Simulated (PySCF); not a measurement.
# Identify the compound

Molecular formula: C7H12NPSi. Simulated spectra:

1H NMR (300 MHz, computed): δ 10.76 (m, 1H), 9.73 (m, 1H), 9.26 (m, 1H), 0.32 (s, 9H).

13C{1H} NMR (computed): δ 192.1 (CH), 180.1 (CH), 155.7 (CH), 140.9 (C), -0.8 (CH3, 3C).

One computed conformer, no relativistic terms, isolated molecule, rapidly exchanging positions averaged. Geometry from GFN2-xTB; NMR shieldings at PBE0/pcSseg-1/GIAO; PySCF 2.14.0 with density-fitted response routines.

Scale: 1H (σref 31.72) and 13C (σref 186.93) vs TMS (reference shieldings calculated alike).

**Question.** Choose the structure that fits.
A. C[Si](C)(C)c1ccpcn1
B. CC(C)c1cnc([SiH3])cp1
C. C[Si](C)(C)c1ncccp1
D. C[Si](C)(C)c1cncpc1
E. C[Si](C)(C)c1cpccn1

**Answer.** D. 

- 5 carbon signals for 7 carbons: some carbons are equivalent by symmetry or fast rotation.
- Carbon types of the structure: 1 × C, 3 × CH, 3 × CH3, which accounts for all hydrogens.
- δC 192.1, 155.7: aromatic CH next to a ring nitrogen; the adjacent pyridine-type nitrogen withdraws density from it.
- δC 180.1: aromatic CH.
- δC 140.9: substituted aromatic carbon.
- δH 10.76, 9.26: hydrogen on an aromatic CH next to a ring nitrogen; ring current plus the neighbouring ring nitrogen.
- δH 9.73: hydrogen on an aromatic CH; aromatic region.

The others: C[Si](C)(C)c1ccpcn1 has carbons computed at 189.5, 173.2, 172.0, 132.6, -1.4; CC(C)c1cnc([SiH3])cp1 would give 6 carbon signals, not 5; C[Si](C)(C)c1ncccp1 has carbons computed at 223.2, 175.4, 148.6, 125.0, 0.7; C[Si](C)(C)c1cpccn1 has carbons computed at 177.0, 162.4, 155.1, 154.4, -0.8.

Splittings by 31P in the carbon and heteronuclear signals aren't shown, as no couplings were computed. Shifts are as computed. Against solution values, carbons near 30 ppm lie about +3 ppm off and those near 130 ppm about +5 ppm. Of 1211 compounds with measured shifts, 218 miss one by over three times the rms of a fit or turn the order of signals round; such compounds aren't used in these exercises. Multiplicities follow the n + 1 count of equivalent neighbours, as no J values were calculated; m marks all less simple cases, F and P coupling included.

Timing: 5 timed runs behind this (PBE0/pcSseg-1 NMR shielding; inputs of 22 atoms) needed 34 s to 2 min of wall time each (median 62 s), on one thread of AMD EPYC 9R45 or Intel Xeon Platinum 8488C (where recorded). Some hosts were shared with other jobs, which can slow a run.
